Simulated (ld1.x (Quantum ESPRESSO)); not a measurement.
**Configuration tests for Fr (Z = 87) (PAW)**

* Element: francium
* Generator: ld1.x (Quantum ESPRESSO) 7.5
* Type: PAW
* Functional: BLYP
* Relativity: fully relativistic
* Frozen core: [Xe] 4f14 5d10
* Valence charge: 9
* Reference configuration: 6s2 6p6 6d0.5 7s0.5 7p0
* Partial waves: 6s (bound): rcut 2.40, rcutus 2.85 bohr; 7s (bound): rcut 2.40, rcutus 2.85 bohr; 6p (bound): rcut 2.95, rcutus 4.00 bohr; 7p (bound, empty): rcut 2.95, rcutus 4.00 bohr; 6d (bound): rcut 3.65, rcutus 4.75 bohr; 6d channel at 0.4 Ry: rcut 3.65, rcutus 4.75 bohr
* Local potential: all-electron potential smoothed inside 2.55 bohr (lloc = -1)
* Core correction: Bessel-smoothed model core, default radius (core density twice the valence density)
* Augmentation charge: BESSEL, radius 2.10 bohr

Open shells are filled in proportion to 2j + 1 (rel_dist='average').

Energies are relative to the spin-unpolarised reference configuration 6s2 6p6 6d0.5 7s0.5 7p0; without spin polarisation the order of configurations can differ from experiment. Not all tests gave a result: test run stopped at test 5 of 7 (negative rho), 1 before it not solved. Left out of the table: 6s1 6p6 6d0 7s1 7p0 (solver errors, printed error -315 eV). The frozen-core shift is the all-electron ΔE with the core orbitals held at their reference shape minus the fully relaxed ΔE.

```
valence configuration  charge  ΔE all-electron (eV)  error AE − PS (meV)  frozen-core shift (meV)
  6s2 6p6 6d0 7s1 7p0       0                -0.982                 +0.2                      0.0
  6s2 6p6 6d0 7s0 7p0      +1                 3.069                 +0.5                     -0.1
6s2 6p6 6d0 7s0.5 7p0    +0.5                 0.546                  0.0                     +0.1
```

A variational frozen-core shift is positive and of second order in the change. This column holds negative values, so the frozen-core run of ld1.x carries numerical noise or an error of first order here, and the column gives no more than the rough size of the effect.

The ghost test of this file was not conclusive.

The calculation behind this took 8.6 s on one thread (processor not recorded).
